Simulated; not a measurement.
Ligand exchange: CH2I2 + SiH(CH3)2I → CHI3 + SiH2(CH3)2

Species: CH2I2 (diiodomethane) `ICI`, singlet; SiH(CH3)2I, singlet; CHI3 (iodoform) `IC(I)I`, singlet; SiH2(CH3)2 (dimethylsilane), singlet. The partners trade H for I: C–H and Si–I bonds give way to C–I and Si–H.

Shapes, held fixed at every level: PBE0-D4/def2-TZVP. Programs: an electronic-structure code. The zero-point and thermal change to 298 K, harmonic and unscaled (PBE0-D4/def2-TZVP), is -9.0 kJ/mol.

| level | kind | ΔH(298 K) (kJ/mol) | less CCSD(T)/def2-TZVPP |
| --- | --- | --- | --- |
| HF/def2-SVP | Hartree–Fock | +186.1 | +30.5 |
| HF/def2-TZVPP | Hartree–Fock | +183.8 | +28.2 |
| B3LYP-D4/def2-TZVPP | global hybrid | +155.3 | -0.3 |
| B2PLYP/def2-TZVPP | double hybrid | +157.4 | +1.8 |
| MP2/def2-SVP | perturbation theory | +157.7 | +2.1 |
| MP2/def2-TZVPP | perturbation theory | +152.7 | -2.9 |
| CCSD/def2-SVP | coupled cluster or CI | +162.3 | +6.7 |
| CCSD(T)/def2-TZVPP | coupled cluster or CI | +155.6 | 0.0 |

The highest level, CCSD(T)/def2-TZVPP, gives ΔH(298 K) = +155.6 kJ/mol; the levels span +152.7 to +186.1. The column of differences is taken from that level and isn't an error. No measured value is set beside it here. For atoms past krypton def2 sets carry core potentials with scalar relativity. Correlated rows may include outer-core shells of I, which these sets cover unevenly.

Time and hardware: 20 timed runs behind this (inputs of 5 to 11 atoms) took 1.9 s to 4.3 min of wall time each (median 7 s), on 2 to 4 threads of Arm Neoverse V1 or Arm Neoverse V2 (where recorded). Of these: B3LYP-D4/def2-TZVPP single point (4 runs), 3.9 to 5.5 s each; CCSD(T)/def2-TZVPP single point (4 runs), 28 s to 4.3 min each. Each time covers all that its run computed. Some hosts were shared with other jobs. The program was a development build.
